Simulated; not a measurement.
Values are calculated unless marked as measured or tabulated.
Valence configurations of Rf+ (all share [Rn]). Level of theory: scalar-relativistic Kohn-Sham, LDA (Slater exchange, Perdew-Wang correlation), spin-polarised, spherical densities, point nucleus; open shells are filled with parallel spins first (spin-orbit coupling, left out, can overturn this in heavy ions) (a radial shooting solver on a logarithmic mesh with Libxc functionals). Energies are relative to 5f14 6d1 7s2; eigenvalues in eV for spin up.

| valence | E (eV) | moment (Bohr magnetons) | e(5f) | e(6d) | e(7p) | e(7s) |
|---|---|---|---|---|---|---|
| 5f14 6d1 7s2 | 0.000 | 1 | -26.051 | -9.892 | - | -13.003 |
| 5f14 6d1.5 7s1.5 | 1.219 | 2 | -25.349 | -9.676 | - | -12.948 |
| 5f14 6d1 7s1.5 7p0.5 | 2.871 | 2 | -27.003 | -10.771 | -7.243 | -13.807 |
| 5f14 7s2 7p1 | 3.769 | 1 | -29.489 | - | -7.862 | -14.729 |
| 5f14 6d1 7s1 7p1 | 5.526 | 3 | -27.885 | -11.581 | -7.790 | -14.532 |
| 5f13.5 6d1 7s2 7p0.5 | 10.565 | 2 | -30.665 | -11.842 | -7.449 | -14.349 |
| 5f13.5 6d3 7p0.5 | 14.957 | 4 | -27.675 | -10.450 | -7.066 | - |
| 5f13 6d1 7s2 7p1 | 22.878 | 3 | -35.342 | -13.816 | -8.223 | -15.645 |
| 5f12 6d3 7s2 | 39.151 | 5 | -37.544 | -12.908 | - | -14.597 |
| 5f12 6d1 7s2 7p2 | 52.959 | 5 | -44.867 | -17.827 | -9.643 | -18.131 |

NIST lists [Rn] 5f14 6d1 7s2 as the ground configuration; this level of theory agrees among the configurations tried. The energies are those of spherical high-spin densities, not of single terms.

Cost: 10 timed runs behind this needed 0.37 to 0.41 s of wall time each (median 0.39 s), on one thread (processor not recorded).
